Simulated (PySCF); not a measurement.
Ranking problems on computed properties.

All species are isolated and taken at one optimised geometry, non-relativistic unless stated. Electronic properties by PySCF.

The conformers computed, where there is a choice (atom-mapped SMILES and torsion angles):
- `[CH3:1][O:2][SiH2:3]/[C:4]([CH3:5])=[CH:6]/[CH2:7][F:8]`: C1–O2–Si3–C4 -179°, O2–Si3–C4–C5 -178°, C4–C6–C7–F8 -179°
- `[CH3:1][CH:2]([CH3:3])[SiH2:4][CH2:5][CH2:6][C@H:7]([F:8])[C:9]#[N:10]`: C1–C2–Si4–C5 -60°, C2–Si4–C5–C6 -172°, Si4–C5–C6–C7 180°, C5–C6–C7–F8 -175°
- `[CH3:1][CH2:2][O:3][C:4]1=[CH:5][Si@H:6]([NH:7][SiH3:8])[CH:9]=[CH:10]1`: C1–C2–O3–C4 -179°, C2–O3–C4–C5 0°, C5–Si6–N7–Si8 173°
- `[CH3:1][CH2:2][Si@@H:3]([CH:4]=[O:5])[C@H:6]([CH3:7])[F:8]`: C1–C2–Si3–C4 62°, C2–Si3–C4–O5 -7°, C2–Si3–C6–C7 -57°
- `[CH3:1][CH:2]([CH3:3])[SiH2:4][C@@H:5]([F:6])[CH:7]=[O:8]`: C1–C2–Si4–C5 -177°, C2–Si4–C5–F6 -72°, Si4–C5–C7–O8 68°
- `[CH3:1][C:2]#[C:3][CH2:4][C@H:5]([F:6])[SiH2:7][N:8]([CH3:9])[CH3:10]`: C3–C4–C5–F6 -172°, C4–C5–Si7–N8 -166°, C5–Si7–N8–C9 164°

The conformers of `CN(C)C(=O)[C@H]1C=C[SiH2][SiH2]1`, `C[SiH2]C1=CSC[SiH2][C@@H]1F` and `N#C[SiH2]CCN[SiH2]N` aren't listed.

Question: Rank by dipole moment, lowest first (PBE0/pcSseg-1 at GFN2-xTB geometries).
A. `CO[SiH2]/C(C)=C/CF`
B. `O=C[Si@H](CC)[C@@H](F)C`
C. `CC(C)[SiH2]CC[C@H](F)C#N`
D. `C1C(OCC)=C[Si@@H](C=1)N[SiH3]`

Answer: D (1.68 D), A (2.12 D), B (2.66 D), C (3.86 D).

Q: By how much do the two ends of that ranking differ?

A: By 2.18 D, between `CC(C)[SiH2]CC[C@H](F)C#N` and `CCOC1=C[Si@H](N[SiH3])C=C1`.

Question: Rank by HOMO–LUMO gap, highest first (PBE0/pcSseg-1 at GFN2-xTB geometries).
A. `CC(C)[SiH2][C@@H](F)C=O`
B. `CN(C)C(=O)[C@H]1C=C[SiH2][SiH2]1`
C. `CC#CC[C@H](F)[SiH2]N(C)C`
D. `CC(C)[SiH2]CC[C@H](F)C#N`
E. `N#C[SiH2]CCN[SiH2]N`
F. `C[SiH2]C1=CSC[SiH2][C@@H]1F`

Answer: D (8.07 eV), C (7.13 eV), E (6.96 eV), B (6.68 eV), A (6.55 eV), F (6.01 eV).

Q: Give the two extremes of that set in kcal/mol.

A: `C[SiH2]C1=CSC[SiH2][C@@H]1F`: 139 kcal/mol; `CC(C)[SiH2]CC[C@H](F)C#N`: 186 kcal/mol.

Question: Rank by smallest rotational constant, highest first (GFN2-xTB).
A. `CO[SiH2]/C(C)=C/CF`
B. `CC#CC[C@H](F)[SiH2]N(C)C`
C. `CC[Si@@H](C=O)[C@H](C)F`
D. `CC(C)[SiH2][C@@H](F)C=O`
E. `CC(C)[SiH2]CC[C@H](F)C#N`

Answer: D (0.954 GHz), C (0.900 GHz), A (0.636 GHz), B (0.457 GHz), E (0.363 GHz).

Question: Rank by HOMO energy, highest first (PBE0/pcSseg-1 at GFN2-xTB geometries).
A. `CC[Si@@H](C=O)[C@H](C)F`
B. `N#C[SiH2]CCN[SiH2]N`
C. `CC(C)[SiH2]CC[C@H](F)C#N`
D. `CC(C)[SiH2][C@@H](F)C=O`

Answer: A (-6.83 eV), B (-7.20 eV), D (-7.62 eV), C (-8.23 eV).

Q: By how much do the two ends of that ranking differ?

A: By 1.40 eV, between `CC[Si@@H](C=O)[C@H](C)F` and `CC(C)[SiH2]CC[C@H](F)C#N`.

Cost: 9 timed runs behind this (PBE0/pcSseg-1 NMR shielding; inputs of 19 to 24 atoms) took 33 s to 2.4 min of wall time each (median 74 s), on one thread of various Arm Neoverse and Intel Xeon processors. The hosts were shared with other jobs.
